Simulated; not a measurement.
```yaml
crystal:
  periodic: [false, false, false]
  atoms:
    - {symbol: In, position_ang: [0.131587, 0.220136, -0.001064]}
    - {symbol: Xx, position_ang: [1.820101, -0.021644, 0.012811]}
    - {symbol: H, position_ang: [-0.881140, 1.592625, -0.020434]}
    - {symbol: Cl, position_ang: [-1.070548, -1.791127, 0.008687]}
basis:
  gaussian: {orbitals: STO-3G}
hamiltonian: {xc: {name: BLYP}, dispersion: d4}
```

```sh
$ dft run in.yaml --threads 4 --pin off --events-out ev --progress --plain --max-ram 3916MiB
```

Output, abridged:

```
Error: YAML parse error: error: line 5 column 16: `Xx` is not an element symbol (H … Og, case-exact)
 --> <input>:5:16
3 |   atoms:
4 |     - {symbol: In, position_ang: [0.131587, 0.220136, -0.001064]}
5 |     - {symbol: Xx, position_ang: [1.820101, -0.021644, 0.012811]}
6 |     - {symbol: H, position_ang: [-0.881140, 1.592625, -0.020434]}
7 |     - {symbol: Cl, position_ang: [-1.070548, -1.791127, 0.008687]}
```

Question: What is wrong with this run?

Answer: An element symbol is wrong. The input was rejected before any iteration.

The calculation behind this (4 atoms in its input) lasted 0.05 s of wall time on 4 threads of Arm Neoverse V1. The host was shared with other jobs. The program was a development build.
